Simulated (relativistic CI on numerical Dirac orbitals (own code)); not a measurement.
# Calculated levels, Pa⁶⁶⁺

These numbers are calculated, not measured: Dirac-Coulomb-Breit CI, KLI orbitals optimised for each configuration, QED by a radiative potential, unscaled Slater integrals (own radial code, finite nucleus).

Configurations in the expansion (outside the closed core [Ne]): 3s2.3p6.3d7, 3s2.3p5.3d8, 3s2.3p4.3d9, 3s.3p6.3d8, 3p6.3d9, 3s.3p5.3d9, 3s2.3p6.3d6.4s, 3s2.3p6.3d6.4p, 3s2.3p4.3d8.4s, 3s2.3p6.3d6.4d, 3s2.3p4.3d8.4p, 3s2.3p5.3d7.4s, 3s2.3p6.3d6.4f, 3s2.3p4.3d8.4d, 3s2.3p5.3d7.4p, 3s.3p5.3d8.4s, 3s2.3p6.3d5.4s2, 3s.3p5.3d8.4p, 3s2.3p5.3d7.4d, 3s2.3p6.3d5.4s.4p, 3s.3p6.3d7.4s, 3s.3p5.3d8.4d, 3s2.3p5.3d7.4f, 3s2.3p6.3d6.5s, 3p6.3d8.4s, 3s2.3p6.3d5.4s.4d, 3s2.3p5.3d6.4s2, 3s2.3p6.3d6.5p, 3s.3p6.3d7.4p, 3p6.3d8.4p, 3s2.3p6.3d6.5d, 3s2.3p6.3d6.5f, 3s.3p6.3d6.4s2, 3s2.3p5.3d7.5s. Levels of other configurations are missing.

The lowest level is 3s2.3p6.3d7 4F_9/2, with 53 % of that term; Hund's rules for 3s2.3p6.3d7 give 4F with J = 9/2, in agreement.

| No. | Configuration | Term | J | E (10³ cm⁻¹) | % | Next component (%) | Landé g |
| --- | --- | --- | --- | --- | --- | --- | --- |
| 1 | 3s2.3p6.3d7 | 4F | 9/2 | 0.0 | 53 | 39 2G | 1.197 |
| 2 | 3s2.3p6.3d7 | 2P | 3/2 | 142.1 | 49 | 29 2D | 1.194 |
| 3 | 3s2.3p6.3d7 | 2D | 5/2 | 227.8 | 53 | 21 4P | 1.197 |
| 4 | 3s2.3p6.3d7 | 4F | 7/2 | 1458.7 | 81 | 17 2G | 1.158 |
| 5 | 3s2.3p6.3d7 | 4F | 9/2 | 1520.1 | 40 | 37 2H | 1.107 |
| 6 | 3s2.3p6.3d7 | 4P | 3/2 | 1569.8 | 37 | 32 2D | 1.036 |
| 7 | 3s2.3p6.3d7 | 4P | 5/2 | 1595.4 | 54 | 24 2D | 1.358 |
| 8 | 3s2.3p6.3d7 | 2P | 1/2 | 1602.8 | 51 | 48 4P | 1.620 |
| 9 | 3s2.3p6.3d7 | 2H | 11/2 | 1605.6 | 100 |  | 1.072 |
| 10 | 3s2.3p6.3d7 | 2F | 7/2 | 1695.1 | 62 | 35 2G | 1.038 |
| 11 | 3s2.3p6.3d7 | 2F | 5/2 | 1735.1 | 57 | 32 2D | 1.016 |
| 12 | 3s2.3p6.3d7 | 2D | 3/2 | 1941.2 | 89 | 7 2P | 0.808 |
| 13 | 3s2.3p6.3d7 | 4F | 5/2 | 2987.8 | 69 | 27 2D | 1.071 |
| 14 | 3s2.3p6.3d7 | 4P | 3/2 | 3037.8 | 37 | 36 4F | 1.126 |
| 15 | 3s2.3p6.3d7 | 2H | 9/2 | 3074.1 | 56 | 38 2G | 0.994 |
| 16 | 3s2.3p6.3d7 | 4P | 1/2 | 3095.9 | 51 | 48 2P | 1.682 |
| 17 | 3s2.3p6.3d7 | 2G | 7/2 | 3102.3 | 47 | 37 2F | 1.018 |
| 18 | 3s2.3p6.3d7 | 2D | 5/2 | 3378.4 | 64 | 23 2F | 1.153 |
| 19 | 3s2.3p6.3d7 | 2D | 3/2 | 4587.3 | 49 | 29 4F | 0.808 |
| 20 | 3p5.3d8(3F) | 4G° | 11/2 | 5127.5 | 87 | 13 2H° | 1.230 |
| 21 | 3p5.3d8(1D) | 2D° | 5/2 | 5253.7 | 55 | 18 2F° | 1.191 |
| 22 | 3p5.3d8(1D) | 2F° | 7/2 | 5268.5 | 53 | 39 4D° | 1.221 |
| 23 | 3p5.3d8(3F) | 4F° | 9/2 | 5326.9 | 56 | 37 2G° | 1.208 |
| 24 | 3p5.3d8(1D) | 2P° | 1/2 | 5460.7 | 55 | 29 2S° | 1.151 |
| 25 | 3p5.3d8(3F) | 4D° | 7/2 | 5606.5 | 42 | 42 2F° | 1.228 |
| 26 | 3p5.3d8(1S) | 2P° | 3/2 | 5619.9 | 59 | 14 4D° | 1.258 |
| 27 | 3p5.3d8(3F) | 2D° | 5/2 | 5635.1 | 57 | 16 2F° | 1.165 |
| 28 | 3p5.3d8(1S) | 2P° | 3/2 | 5732.2 | 44 | 27 2D° | 1.261 |
| 29 | 3p5.3d8(3F) | 4G° | 9/2 | 6668.2 | 64 | 23 2G° | 1.149 |
| 30 | 3p5.3d8(3F) | 4F° | 7/2 | 6727.3 | 33 | 30 4D° | 1.213 |
| 31 | 3p5.3d8(3P) | 4P° | 5/2 | 6851.2 | 49 | 23 4D° | 1.333 |
| 32 | 3p5.3d8(3F) | 2D° | 3/2 | 6857.5 | 45 | 38 4D° | 1.016 |
| 33 | 3p5.3d8(3F) | 4D° | 5/2 | 6859.0 | 48 | 33 2F° | 1.127 |
| 34 | 3p5.3d8(3P) | 2S° | 1/2 | 6869.6 | 36 | 22 4P° | 1.416 |
| 35 | 3p5.3d8(1G) | 2H° | 11/2 | 6880.0 | 87 | 13 4G° | 1.096 |
| 36 | 3p5.3d8(1G) | 2G° | 7/2 | 6926.5 | 49 | 36 2F° | 1.035 |
| 37 | 3p5.3d8(3P) | 4D° | 5/2 | 7020.3 | 35 | 32 2D° | 1.169 |
| 38 | 3p5.3d8(1G) | 2G° | 7/2 | 7060.5 | 36 | 25 4F° | 1.102 |
| 39 | 3p5.3d8(3P) | 4S° | 3/2 | 7079.2 | 41 | 23 2P° | 1.476 |
| 40 | 3p5.3d8(1G) | 2G° | 9/2 | 7090.8 | 64 | 19 2H° | 1.079 |
| 41 | 3p5.3d8(3P) | 2D° | 3/2 | 7191.2 | 55 | 16 4P° | 0.974 |
| 42 | 3p5.3d8(1G) | 2F° | 5/2 | 7227.4 | 74 | 17 2D° | 0.928 |
| 43 | 3p5.3d8(3P) | 2P° | 1/2 | 7238.9 | 64 | 27 4D° | 0.638 |
| 44 | 3p5.3d8(3F) | 4D° | 3/2 | 8349.4 | 29 | 26 4F° | 0.940 |
| 45 | 3p5.3d8(3F) | 2G° | 7/2 | 8435.7 | 37 | 29 2F° | 0.998 |
| 46 | 3p5.3d8(3F) | 4D° | 1/2 | 8439.4 | 63 | 34 2P° | 0.271 |
| 47 | 3p5.3d8(1D) | 2D° | 5/2 | 8445.8 | 30 | 25 2F° | 0.994 |
| 48 | 3p5.3d8(1S) | 2P° | 3/2 | 8715.0 | 48 | 19 4D° | 1.262 |
| 49 | 3p4(1D).3d9 | 2F | 7/2 | 10618.4 | 49 | 40 4D | 1.239 |
| 50 | 3p4(3P).3d9 | 4F | 9/2 | 10641.0 | 68 | 32 2G | 1.244 |
| 51 | 3p4(3P).3d9 | 2P | 1/2 | 10743.3 | 71 | 16 2S | 0.910 |
| 52 | 3p4(1S).3d9 | 2D | 5/2 | 10947.6 | 69 | 22 4D | 1.203 |
| 53 | 3p4(3P).3d9 | 2P | 3/2 | 11022.7 | 47 | 32 2D | 1.194 |
| 54 | 3p4(1S).3d9 | 2D | 5/2 | 11062.1 | 50 | 28 4P | 1.242 |
| 55 | 3p4(3P).3d9 | 4P | 3/2 | 12266.9 | 29 | 25 2D | 1.200 |
| 56 | 3p4(3P).3d9 | 2F | 7/2 | 12343.7 | 36 | 31 2G | 1.083 |
| 57 | 3p4(3P).3d9 | 4P | 1/2 | 12361.3 | 58 | 18 2P | 1.946 |
| 58 | 3p4(1D).3d9 | 2F | 5/2 | 12372.4 | 36 | 26 4D | 1.085 |
| 59 | 3p4(1S).3d9 | 2D | 3/2 | 12585.7 | 71 | 15 4D | 0.799 |
| 60 | 3p5.3d8(3F) | 4D° | 7/2 | 12637.9 | 45 | 25 2F° | 1.252 |
| 61 | 3p5.3d8(3F) | 2G° | 9/2 | 12738.4 | 47 | 22 4G° | 1.128 |
| 62 | 3p5.3d8(1D) | 2P° | 3/2 | 12763.9 | 31 | 30 2D° | 1.271 |
| 63 | 3p5.3d8(1D) | 2F° | 5/2 | 12818.2 | 40 | 33 2D° | 1.064 |
| 64 | 3p5.3d8(1S) | 2P° | 1/2 | 13031.9 | 67 | 23 4D° | 0.639 |
| 65 | 3p5.3d8(3F) | 4G° | 7/2 | 13951.8 | 46 | 24 2G° | 1.000 |
| 66 | 3p5.3d8(3F) | 4F° | 5/2 | 13960.2 | 26 | 23 2D° | 1.047 |
| 67 | 3p5.3d8(3P) | 4D° | 3/2 | 14019.8 | 40 | 24 2D° | 1.137 |
| 68 | 3p5.3d8(3P) | 4P° | 1/2 | 14051.9 | 50 | 28 4D° | 1.769 |
| 69 | 3p5.3d8(1G) | 2H° | 9/2 | 14091.4 | 62 | 29 2G° | 0.977 |
| 70 | 3p5.3d8(3F) | 2D° | 5/2 | 14333.8 | 31 | 26 4D° | 1.119 |

Energies count from the lowest computed level; ° marks odd parity. Percentages are summed over parent terms; the parents shown are those of the largest component, closed shells are left out there.

The mean weight of the leading LS term, summed over parents, in these 70 levels is 52 %, and that of the leading jj configuration (from the same eigenvectors) 99 %, so jj coupling describes them better and the LS labels are nominal.

At this charge energies of transitions that change n are usually good to better than 1 %, and those within a shell (Δn = 0) to a few per cent.

LS names give the leading component of a level, which can be under half, so a name can repeat, a term be missing and a line seem to break the LS rules.

Time and hardware: the calculation behind this took 19 s of wall time on one thread (processor not recorded).
